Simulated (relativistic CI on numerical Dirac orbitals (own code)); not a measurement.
Calculated levels, Pa XLI

These numbers are calculated, not measured: Dirac-Coulomb-Breit CI, orbitals from a KLI potential per configuration, a model potential for QED, unscaled Slater integrals (own radial code, finite nucleus).

Configurations in the expansion (outside the closed core [Ar] 3d10): 4s2.4p6.4d10.4f5, 4s2.4p6.4d9.4f6, 4s2.4p6.4d10.4f4.5s, 4s2.4p5.4d10.4f6, 4s2.4p6.4d10.4f4.5p, 4s2.4p6.4d10.4f3.5s2, 4s2.4p6.4d10.4f3.5s.5p, 4s.4p6.4d10.4f6, 4s2.4p6.4d10.4f4.5d, 4s2.4p6.4d10.4f3.5p2, 4s2.4p6.4d10.4f3.5s.5d, 4p6.4d10.4f7, 4s2.4p6.4d10.4f4.6p. Levels of other configurations are missing.

| No. | Configuration | Term | J | E (eV) | % | Landé g |
| --- | --- | --- | --- | --- | --- | --- |
| 41 | 4s2.4p6.4d10.4f5 | 4G° | 5/2 | 32.4869 | 34 | 1.162 |
| 42 | 4s2.4p6.4d10.4f5 | 4G° | 7/2 | 33.1152 | 30 | 1.060 |
| 43 | 4s2.4p6.4d10.4f5 | 2H° | 11/2 | 33.3863 | 47 | 1.031 |
| 44 | 4s2.4p6.4d10.4f5 | 2D° | 3/2 | 33.7318 | 24 | 1.320 |
| 45 | 4s2.4p6.4d10.4f5 | 4F° | 7/2 | 33.9665 | 18 | 1.166 |
| 46 | 4s2.4p6.4d10.4f5 | 4I° | 11/2 | 34.2004 | 41 | 1.035 |
| 47 | 4s2.4p6.4d10.4f5 | 4F° | 9/2 | 34.4957 | 28 | 1.046 |
| 48 | 4s2.4p6.4d10.4f5 | 6H° | 13/2 | 35.0685 | 34 | 1.068 |
| 49 | 4s2.4p6.4d10.4f5 | 4F° | 5/2 | 35.1491 | 35 | 1.191 |
| 50 | 4s2.4p6.4d10.4f5 | 4G° | 7/2 | 35.1632 | 28 | 1.110 |
| 51 | 4s2.4p6.4d10.4f5 | 6H° | 15/2 | 35.3421 | 28 | 1.078 |
| 52 | 4s2.4p6.4d10.4f5 | 2I° | 13/2 | 36.0856 | 26 | 1.056 |
| 53 | 4s2.4p6.4d10.4f5 | 2H° | 11/2 | 36.3744 | 32 | 1.059 |
| 54 | 4s2.4p6.4d10.4f5 | 4D° | 3/2 | 36.7265 | 44 | 1.206 |
| 55 | 4s2.4p6.4d10.4f5 | 4K° | 17/2 | 37.4505 | 53 | 1.086 |
| 56 | 4s2.4p6.4d10.4f5 | 4G° | 5/2 | 37.5929 | 47 | 0.826 |
| 57 | 4s2.4p6.4d10.4f5 | 4G° | 9/2 | 37.6315 | 32 | 1.056 |
| 58 | 4s2.4p6.4d10.4f5 | 4P° | 1/2 | 38.0137 | 65 | 1.764 |
| 59 | 4s2.4p6.4d10.4f5 | 4H° | 7/2 | 38.1572 | 29 | 1.038 |
| 60 | 4s2.4p6.4d10.4f5 | 4M° | 19/2 | 38.7239 | 55 | 1.041 |
| 61 | 4s2.4p6.4d10.4f5 | 2G° | 9/2 | 39.1122 | 29 | 1.074 |
| 62 | 4s2.4p6.4d10.4f5 | 4K° | 15/2 | 39.1774 | 53 | 1.052 |
| 63 | 4s2.4p6.4d10.4f5 | 4F° | 7/2 | 39.5614 | 28 | 1.170 |
| 64 | 4s2.4p6.4d10.4f5 | 4G° | 11/2 | 39.9620 | 22 | 1.106 |
| 65 | 4s2.4p6.4d10.4f5 | 4I° | 9/2 | 40.0594 | 23 | 1.062 |
| 66 | 4s2.4p6.4d10.4f5 | 4M° | 21/2 | 40.1174 | 51 | 1.045 |
| 67 | 4s2.4p6.4d10.4f5 | 4L° | 19/2 | 40.2753 | 53 | 1.064 |
| 68 | 4s2.4p6.4d10.4f5 | 4H° | 13/2 | 40.5118 | 37 | 1.070 |
| 69 | 4s2.4p6.4d10.4f5 | 4P° | 1/2 | 40.9595 | 53 | 1.447 |
| 70 | 4s2.4p6.4d10.4f5 | 2M° | 17/2 | 41.1230 | 43 | 1.025 |
| 71 | 4s2.4p6.4d10.4f5 | 4D° | 3/2 | 41.3437 | 27 | 1.096 |
| 72 | 4s2.4p6.4d10.4f5 | 2F° | 5/2 | 41.6724 | 25 | 1.010 |
| 73 | 4s2.4p6.4d10.4f5 | 4D° | 7/2 | 41.9086 | 23 | 1.096 |
| 74 | 4s2.4p6.4d10.4f5 | 4H° | 11/2 | 42.0432 | 32 | 1.064 |
| 75 | 4s2.4p6.4d10.4f5 | 4G° | 9/2 | 42.2621 | 31 | 1.062 |
| 76 | 4s2.4p6.4d10.4f5 | 2K° | 13/2 | 42.8558 | 42 | 1.054 |
| 77 | 4s2.4p6.4d10.4f5 | 4P° | 5/2 | 42.9225 | 26 | 1.328 |
| 78 | 4s2.4p6.4d10.4f5 | 2L° | 17/2 | 43.0326 | 44 | 1.065 |
| 79 | 4s2.4p6.4d10.4f5 | 2H° | 11/2 | 43.2991 | 23 | 1.061 |
| 80 | 4s2.4p6.4d10.4f5 | 4H° | 7/2 | 43.3805 | 37 | 0.965 |
| 81 | 4s2.4p6.4d10.4f5 | 4I° | 15/2 | 43.4846 | 45 | 1.080 |
| 82 | 4s2.4p6.4d10.4f5 | 4G° | 5/2 | 43.9577 | 30 | 1.116 |
| 83 | 4s2.4p6.4d10.4f5 | 2O° | 23/2 | 43.9803 | 100 | 1.038 |
| 84 | 4s2.4p6.4d10.4f5 | 2H° | 11/2 | 44.2253 | 34 | 1.093 |
| 85 | 4s2.4p6.4d10.4f5 | 4F° | 3/2 | 44.3885 | 27 | 1.294 |

Energies count from the lowest computed level; ° marks odd parity.

The mean weight of the leading LS term, summed over parents, in these 45 levels is 37 %, and that of the leading jj configuration (from the same eigenvectors) 70 %, so jj coupling describes them better and the LS labels are nominal.

At this charge energies of transitions that change n are usually good to better than 1 %, and those within a shell (Δn = 0) to a few per cent. Terms inside the open d or f shell come out 10 to 20 % too wide with unscaled integrals.

LS names give the leading component of a level, which can be under half, so a name can repeat, a term be missing and a line seem to break the LS rules.

Cost: the run behind this took 15 s on one thread (processor not recorded).
